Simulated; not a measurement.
Species: the chromium ion Cr3+. Configuration: [Ne] 3s2 3p5 3d3 4p1 (not the ground configuration). Calculated with a radial shooting solver on a logarithmic mesh with Libxc functionals: scalar-relativistic Kohn-Sham, HCTH/407, spin-polarised, spherical densities, finite nucleus; open shells are filled with parallel spins first; Fermi nuclear charge, rms radius 3.6452 fm.

Unscreened Slater integrals over Kohn-Sham orbitals (hartree). They are taken over the spin-up orbitals.

integral      value
F0(4p,4p)   0.34788
F2(4p,4p)   0.18684
F0(4p,3d)   0.44025
F2(4p,3d)   0.11370
G1(4p,3d)  0.042002
G3(4p,3d)  0.038741
F0(4p,3p)   0.44557
F2(4p,3p)   0.10365
G0(4p,3p)  0.026894
G2(4p,3p)  0.031962
F0(4p,3s)   0.44751
G1(4p,3s)  0.031487
F0(3d,3d)   0.90639
F2(3d,3d)   0.43551
F4(3d,3d)   0.27438
F0(3d,3p)   0.94349
F2(3d,3p)   0.45826
G1(3d,3p)   0.56452
G3(3d,3p)   0.34749
F0(3d,3s)   0.96244
G2(3d,3s)   0.43455
F0(3p,3p)   0.99085
F2(3p,3p)   0.50036
F0(3p,3s)    1.0109
G1(3p,3s)   0.67330
F0(3s,3s)    1.0328

Derived for the open shells (J is the average intra-shell exchange parameter used in DFT+U). 3p: J = F2/5 = 0.1001 hartree. 3d: Racah B = F2/49 - 5 F4/441 = 0.005777 hartree, C = 35 F4/441 = 0.02178 hartree, C/B = 3.77, F4/F2 = 0.630, J = (F2 + F4)/14 = 0.05071 hartree. 4p: J = F2/5 = 0.03737 hartree.

The calculation behind this needed 0.26 s (wall time) on one thread (processor not recorded).
